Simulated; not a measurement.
Species: neutral bohrium. Configuration: [Rn] 5f14 6d5 7s2. All-electron calculation, scalar-relativistic Kohn-Sham, XLYP, spin-polarised, spherical densities, point nucleus; open shells are filled with parallel spins first (spin-orbit coupling, left out, can overturn this in heavy ions). Program: a radial shooting solver on a logarithmic mesh with Libxc functionals. Some entries of the table are withheld. Estimate them.

orbital  occ.  eigenvalue (eV)  <1/r> (bohr^-1)
1s down     1        -170816.7            169.8
1s up       1        -170816.7            169.8
2s up       1        -34009.79            39.97
2s down     1        -34009.68            39.97
2p up       3        -26208.67            29.47
2p down     3        -26208.57            29.47
3s up       1        -8986.398            14.35
3s down     1        -8986.363            14.35
3p up       3        -6893.766            11.50
3p down     3        -6893.730            11.50
3d up       5        -5527.041            10.43
3d down     5        -5526.970            10.43
4s up       1        -2493.013            6.273
4s down     1        -2492.925            6.273
4p up       3        -1816.115            5.191
4p down     3        -1816.037            5.191
4d up       5        -1295.426            4.661
4d down     5        -1295.333            4.661
4f up       7        -793.4558            4.312
4f down     7        -793.3675            4.313
5s up       1        -611.1830            2.943
5s down     1        -610.9665            2.943
5p up       3        -389.7271            2.433
5p down     3        -389.5399            2.433
5d up       5        -204.8319            2.063
5d down     5        -204.6501            2.063
6s up       1         -98.1275            1.284
6s down     1         -97.1966            1.292
6p up       3         -43.9444           0.9735
6p down     3         -42.1568           0.9835
5f up       7              (1)              (2)
5f down     7              (3)              (4)
7s up       1          -7.7813           0.4469
7s down     1          -6.1504           0.4224
6d up       5          -4.9573           0.5937
6d down     0          -2.8468           0.5685

Answer. 
(1) 5f up eigenvalue (eV): -35.6420
(2) 5f up <1/r> (bohr^-1): 1.570
(3) 5f down eigenvalue (eV): -35.1739
(4) 5f down <1/r> (bohr^-1): 1.578

Time and hardware: the run behind this needed 0.48 s of wall time on one thread (processor not recorded).
